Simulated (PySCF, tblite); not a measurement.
Isomers of C6H13P. Computed with GFN2-xTB (tblite): harmonic, unscaled wavenumbers at the GFN2-xTB geometry, gas phase. Against measured fundamentals such values can be off by several per cent, at times by over 20. Modes of hydrogen on phosphorus can be 10 to 20 % off. One conformer each.

Electronic energies: PBE0/pcSseg-1 single points on the GFN2-xTB geometries (PySCF, gas phase).

```tsv
SMILES	electronic energy, lowest = 0 (kcal/mol)
C1CCCPCC1	4.1
C=C(C)PC(C)C	20.1
C=CP(C)CCC	18.3
C[C@@H]1CC[C@@H](C)P1	0.0
C=C[PH](C)(C)C=C	80.9
PC1CCCCC1	0.8
```

Task: How do GFN2-xTB zero-point energies change the relative energies?

Result: 
```tsv
SMILES	ZPE (kcal/mol)	of it from modes above 1550 cm⁻¹	electronic (kcal/mol)	with ZPE, lowest = 0 (kcal/mol)	lowest mode (cm⁻¹)	rings
C[C@@H]1CC[C@@H](C)P1	110.0	54.3	0.0	0.0	50	1
PC1CCCCC1	110.0	53.1	0.8	0.8	121	1
C1CCCPCC1	111.0	53.9	4.1	5.1	146	1
C=CP(C)CCC	107.7	58.2	18.3	16.0	41	0
C=C(C)PC(C)C	107.3	57.4	20.1	17.3	55	0
C=C[PH](C)(C)C=C	102.9	59.4	80.9	73.7	72	0
```

The zero-point energies span 8.1 kcal/mol, from `C=C[PH](C)(C)C=C` to `C1CCCPCC1`. The order is unchanged.

Task: And how do the electronic energies of GFN2-xTB itself compare?

Result: `C[C@@H]1CC[C@@H](C)P1` 3.0; `PC1CCCCC1` 0.0; `C1CCCPCC1` 6.7; `C=CP(C)CCC` 34.1; `C=C(C)PC(C)C` 30.1; `C=C[PH](C)(C)C=C` 86.4 kcal/mol, lowest = 0. Against the energies above, taken from the same isomer `C[C@@H]1CC[C@@H](C)P1`, the largest difference is 12.8 kcal/mol.

Task: What do entropy and thermal enthalpy add at 298.15 K and 1 bar (rigid rotor, harmonic oscillator, one conformer each)?

Result: 
| SMILES | point group | symmetry number | S (cal/(mol K)) | H − H(0) (kcal/mol) | ZPE + H − H(0) − TS (kcal/mol) |
| --- | --- | --- | --- | --- | --- |
| C[C@@H]1CC[C@@H](C)P1 | C1 | 1 | 88.6 | 5.84 | 89.4 |
| PC1CCCCC1 | Cs | 1 | 85.3 | 5.42 | 90.0 |
| C1CCCPCC1 | C1 | 1 | 83.7 | 5.26 | 91.3 |
| C=CP(C)CCC | C1 | 1 | 100.1 | 7.11 | 85.0 |
| C=C(C)PC(C)C | C1 | 1 | 97.8 | 6.96 | 85.1 |
| C=C[PH](C)(C)C=C | C2v | 2 | 99.9 | 7.52 | 80.6 |

Wall time of the runs with 20 atoms in the input, where recorded: PBE0/pcSseg-1 NMR shielding in PySCF (6 runs), 24 to 87 s each. They ran on one thread of various Arm Neoverse processors (where recorded). Some hosts were shared, so the times are rough.
